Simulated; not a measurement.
Exchange energies: the exact (Fock) value of the Kohn-Sham orbitals and density-functional approximations, in hartree. Species: Xe3+ [Kr] 4d10 5s2 5p3; Au [Xe] 4f14 5d10 6s1; Po4+ [Hg]; Mg [Ne] 3s2; In2+ [Kr] 4d10 5s1. All-electron calculation, non-relativistic Kohn-Sham, PBE, spin-polarised, spherical densities, point nucleus. Program: a radial shooting solver on a logarithmic mesh with Libxc functionals. Every spin shell is full or empty, so the densities are truly spherical. Functionals are evaluated on that one density, not self-consistently.

| functional | Xe3+ | Au | Po4+ | Mg | In2+ |
|---|---|---|---|---|---|
| exact | -178.151 | -338.083 | -372.051 | -15.9554 | -153.367 |
| LDA | -169.72 | -325.30 | -358.11 | -14.595 | -145.85 |
| PBEsol | -174.19 | -332.11 | -365.41 | -15.384 | -149.86 |
| PW91 | -178.12 | -338.37 | -372.13 | -15.961 | -153.35 |
| PW86 | -177.73 | -336.92 | -370.47 | -16.088 | -153.08 |
| OPTX | -180.47 | -344.57 | -379.25 | -15.968 | -155.24 |
| WC | -176.64 | -336.10 | -369.70 | -15.700 | -152.02 |
| AM05 | -170.28 | -325.97 | -358.83 | -14.786 | -146.38 |
| SOGGA | -174.17 | -332.09 | -365.39 | -15.376 | -149.84 |
| B86b | -178.11 | -338.22 | -371.96 | -16.002 | -153.35 |
| EV93 | -177.54 | -336.49 | -370.06 | -16.263 | -152.94 |
| APBE | -178.65 | -339.06 | -372.85 | -16.092 | -153.84 |
| TPSS | -177.57 | -336.78 | -370.35 | -16.028 | -152.94 |
| revTPSS | -176.48 | -335.16 | -368.64 | -15.929 | -151.96 |
| r2SCAN | -177.93 | -337.59 | -371.30 | -15.979 | -153.22 |
| MVS | -178.26 | -338.42 | -372.28 | -15.939 | -153.48 |

Run times: 5 timed runs behind this took 0.12 to 0.28 s of wall time each (median 0.21 s), on one thread (processor not recorded).
